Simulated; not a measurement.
**Which isomer of C2HFSe gives these data?**

These gas-phase data were calculated for one isomer of C2HFSe at PBE0-D3(BJ)/def2-SVP (harmonic, unscaled wavenumbers; equilibrium rotational constants with average atomic masses):

| Property | Result |
| --- | --- |
| rotational constants | 232, 1.471, 1.462 GHz |
| all wavenumbers above 1500 cm⁻¹ | 2435, 2412 |

Candidates:

(1) `FC1=C[Se]1`, a singlet
(2) `FC#C[SeH]`, a singlet
(3) `FC=C=[Se]`, a singlet

Q: Which structure fits? Where the bands don't settle it, estimate the moments of inertia from typical bond lengths.

A: Candidate (2). No mode falls between 2750 and 3290 cm⁻¹, where the C–H stretch of (3) would stand. The rotational constants decide the rest: (1) would give 14.46, 3.152, 2.588 GHz.

The same quantities for all candidates:

|  | rotational constants (GHz) | wavenumbers above 1500 cm⁻¹ | E above the lowest, PBE0-D3(BJ)/def2-SVP (kcal/mol) |
| --- | --- | --- | --- |
| (1) | 14.46, 3.152, 2.588 | 3360, 1934 | 18.3 |
| (2) | 232, 1.471, 1.462 | 2435, 2412 | 17.8 |
| (3) | 50.89, 1.712, 1.657 | 3213, 1851 | 0.0 |

Harmonic stretches to hydrogen usually lie a few per cent above observed fundamentals. Programs: an electronic-structure code.

Time and hardware: 6 timed runs behind this (inputs of 5 atoms) took 6.9 to 29 s of wall time each (median 14 s), on one thread of Intel Xeon 6975P-C (Granite Rapids). Launch command: `dft run input.yaml --threads 1 --pin off --max-ram 2610MiB --events-out events.jsonl --progress --plain --runs-dir runs`. The hosts were shared, and the program was a development build.
